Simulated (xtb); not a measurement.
xtb input:

```bash
xtb mol.xyz --gfn 2 --sp --chrg 1 --uhf 2
```
mol.xyz:
```
2

Te    -0.00000000    -0.00000000    -0.55241785
Cl     0.00000000     0.00000000     1.68974872
```

Predict the final energy.

-7.09305 Eh (GFN2-xTB).
